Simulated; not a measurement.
Diborane 1,1-di Me (C₂H₁₀B₂). Charge 0, multiplicity 1. Geometry PBE0-D4/def2-SVP, basis def2-TZVP.

```csv
run,HOMO (eV),LUMO (eV)
A,-9.06,-0.12
B,-7.89,-1.04
C,-12.32,2.76
D,-8.86,-0.34
E,-11.70,1.91
F,-7.78,-0.98
```

LC-ωPBE has ω = 0.4 bohr⁻¹.

Problem. The runs used B97M-V, HF, LC-ωPBE, PBE0, r2SCAN, r2SCAN0. Estimate which is which.

Solution. A r2SCAN0 (25 % exact exchange); B B97M-V (0 % exact exchange); C HF (100 % exact exchange); D PBE0 (25 % exact exchange); E LC-ωPBE (range-separated); F r2SCAN (0 % exact exchange). Exact exchange lowers occupied and raises empty levels; among semilocal functionals meta-GGAs tend to open the gap a little, and such runs are hard to tell apart. The gap grows from 6.80 eV (r2SCAN) to 15.08 eV (HF).

Run times: 6 timed runs behind this (inputs of 14 atoms) needed 0.5 to 4.3 s of wall time each (median 1.6 s), on 4 threads of Arm Neoverse V2. The hosts were shared with other jobs. The program was a development build.
